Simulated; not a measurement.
One change: `N/C=C/[SiH3]` becomes `CB/C=C/[SiH3]`.

PBE0-D4/def2-TZVP geometries, multiplicity 1. Each molecule was computed in one conformer, which needn't be the lowest.

```json
{"property": "LUMO energy (ωB97M-V/def2-TZVPP) / eV", "`N/C=C/[SiH3]`": "2.30"}
{"property": "size of the dipole moment (B3LYP/def2-TZVPP) / D", "`N/C=C/[SiH3]`": "3.08"}
{"property": "HOMO energy (B3LYP/def2-TZVPP) / eV", "`N/C=C/[SiH3]`": "-6.02"}
{"property": "HOMO–LUMO gap (ωB97M-V/def2-TZVPP) / eV", "`N/C=C/[SiH3]`": "10.70"}
{"property": "HOMO energy (ωB97M-V/def2-TZVPP) / eV", "`N/C=C/[SiH3]`": "-8.40"}
{"property": "HOMO–LUMO gap (B3LYP/def2-TZVPP) / eV", "`N/C=C/[SiH3]`": "6.26"}
```

Q: Give the same properties after the change, and the shifts. (An estimate is asked.)

A: The calculation gave: 
| property | `CB/C=C/[SiH3]` | shift |
| --- | --- | --- |
| LUMO energy (ωB97M-V/def2-TZVPP) / eV | -0.02 | -2.32 |
| size of the dipole moment (B3LYP/def2-TZVPP) / D | 0.55 | -2.53 |
| HOMO energy (B3LYP/def2-TZVPP) / eV | -7.96 | -1.94 |
| HOMO–LUMO gap (ωB97M-V/def2-TZVPP) / eV | 10.36 | -0.34 |
| HOMO energy (ωB97M-V/def2-TZVPP) / eV | -10.38 | -1.98 |
| HOMO–LUMO gap (B3LYP/def2-TZVPP) / eV | 5.76 | -0.50 |

With PBE0 the HOMO falls by 1.95 eV and the LUMO falls by 2.49 eV, so the gap narrows by about 0.54 eV. PBE moves the HOMO by -1.97 eV and ωB97M-V by -1.98 eV. Dipoles are sizes alone; their direction can turn.

B3LYP here is the variant with VWN-RPA as its local correlation; programs differ in this.

Positive LUMOs are unbound, so they and the gaps depend on the basis.

Wall times of runs on species here (11 to 14 atoms): PBE0-D4/def2-TZVPP single point (2 runs), 2.9 to 6 s each on 2 to 4 threads; B97M-V/def2-TZVPP single point, 10 s on 2 threads; wB97M-V/def2-TZVPP single point (2 runs), 12 to 20 s each on 2 to 4 threads; PBE0-D4/def2-TZVP relaxation (2 runs), 24 to 59 s each on 2 to 4 threads; PBE0-D4/def2-TZVP vibrational analysis, 2.4 min on 2 threads. They ran on Arm Neoverse V1 or Arm Neoverse V2. The hosts were shared, and the program was a development build.
